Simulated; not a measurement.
Coupled-cluster run, C6H18ClN3Ti, SMILES `C[N](C)[Ti]([Cl])([N](C)C)[N](C)C`.

```yaml
crystal:
  periodic: [false, false, false]
  atoms:
    - {symbol: C, position_ang: [-1.313357, -1.586567, -2.008083]}
    - {symbol: N, position_ang: [-1.297576, -0.490766, -1.065050]}
    - {symbol: C, position_ang: [-2.613234, -0.053229, -0.684525]}
    - {symbol: Ti, position_ang: [0.404331, 0.165479, -0.621046]}
    - {symbol: Cl, position_ang: [1.618110, 0.661435, -2.475082]}
    - {symbol: N, position_ang: [0.153732, 1.676286, 0.464748]}
    - {symbol: C, position_ang: [0.457489, 1.911142, 1.850312]}
    - {symbol: C, position_ang: [-0.373252, 2.842815, -0.207429]}
    - {symbol: N, position_ang: [1.249591, -1.141649, 0.428389]}
    - {symbol: C, position_ang: [2.629449, -0.870939, 0.764555]}
    - {symbol: C, position_ang: [0.789399, -2.415381, 0.911144]}
    - {symbol: H, position_ang: [-1.833845, -1.312204, -2.935651]}
    - {symbol: H, position_ang: [-1.813963, -2.469991, -1.586771]}
    - {symbol: H, position_ang: [-0.294685, -1.880919, -2.282409]}
    - {symbol: H, position_ang: [-2.549075, 0.775057, 0.021689]}
    - {symbol: H, position_ang: [-3.195576, 0.277602, -1.556649]}
    - {symbol: H, position_ang: [-3.178700, -0.865459, -0.205332]}
    - {symbol: H, position_ang: [0.855666, 1.006613, 2.310950]}
    - {symbol: H, position_ang: [1.196617, 2.716523, 1.969585]}
    - {symbol: H, position_ang: [-0.441393, 2.209655, 2.408878]}
    - {symbol: H, position_ang: [-0.578184, 2.627333, -1.261547]}
    - {symbol: H, position_ang: [0.337595, 3.679730, -0.178465]}
    - {symbol: H, position_ang: [-1.312898, 3.179763, 0.253105]}
    - {symbol: H, position_ang: [2.779812, -0.851863, 1.853401]}
    - {symbol: H, position_ang: [3.302939, -1.629205, 0.342639]}
    - {symbol: H, position_ang: [2.945059, 0.100121, 0.368300]}
    - {symbol: H, position_ang: [-0.251622, -2.575361, 0.629036]}
    - {symbol: H, position_ang: [0.857258, -2.472803, 2.007135]}
    - {symbol: H, position_ang: [1.390816, -3.241319, 0.504572]}
basis:
  gaussian: {orbitals: def2-TZVPP}
correlation: {method: ccsd_t}
output: {orbitals: {seedname: orbitals}}
```

```sh
$ dft run in.yaml --threads 11 --pin off --events-out ev --progress --plain --max-ram 174080MiB --backend cuda --devices 0, --max-vram 75GiB
```

Log, shortened:

```
Functional definition: HF
3799 factors; integrals over basis functions are off by at most 1.0e-3 eV
mean field evaluation 1: about -46497.6615 eV, gradient 7.1e1 eV
mean field evaluation 2: about -46498.2188 eV, gradient 7.1e1 eV
mean field evaluation 4: about -46509.4999 eV, gradient 1.4e1 eV
mean field evaluation 8: about -46510.0331 eV, gradient 1.2e0 eV
mean field evaluation 32: about -46499.3525 eV, gradient 1.2e1 eV
mean field -46510.03842507 eV, -1709.2123864849 hartree, gradient 9.3e-6 eV, S^2 0.000000; 0 other end points of the search recorded, 0 dependent functions left out
19 core orbitals not correlated: weight in the atoms' cores, before any rotation towards them, 1.000 or more for the frozen orbitals, at most 0.000 for the correlated occupied ones
reference -46510.03842507 eV, -1709.2123864849 hartree; 38, 38 occupied and 580, 580 virtual orbitals, 3799 factors
second order -63.98452221 eV of doubles, -0.00000000 eV of singles
cycle   1  -63.39864500 eV  change    5.9e-1 eV  update   3.2e-1
cycle   2  -65.30477509 eV  change    -1.9e0 eV  update   2.4e-1
cycle   3  -66.03903112 eV  change   -7.3e-1 eV  update   8.2e-2
cycle   4  -66.11025768 eV  change   -7.1e-2 eV  update   3.5e-2
cycle   5  -66.08061441 eV  change    3.0e-2 eV  update   1.7e-2
cycle   6  -66.07069547 eV  change    9.9e-3 eV  update   8.5e-3
cycle   7  -66.07407968 eV  change   -3.4e-3 eV  update   4.1e-3
cycle   8  -66.07425930 eV  change   -1.8e-4 eV  update   1.6e-3
cycle   9  -66.07484872 eV  change   -5.9e-4 eV  update   7.5e-4
cycle  10  -66.07619937 eV  change   -1.4e-3 eV  update   3.0e-4
cycle  11  -66.07569868 eV  change    5.0e-4 eV  update   1.9e-4
cycle  12  -66.07528193 eV  change    4.2e-4 eV  update   1.0e-4
cycle  13  -66.07543686 eV  change   -1.5e-4 eV  update   4.8e-5
cycle  14  -66.07535481 eV  change    8.2e-5 eV  update   2.1e-5
perturbative correction -3.32171864 eV, -0.1220709085 hartree
Total energy: -46579.43549851 eV, -1711.7626818950 hartree
```

Hardware: 11 threads of an AMD EPYC 7R13 on a shared host and a whole NVIDIA H100 80 GB. Wall time 2.4 min, peak host memory 4.1 GiB.

The correlation energy is -69.397 eV, 4.8 % of it from (T); the T1 diagnostic reads 0.0223.
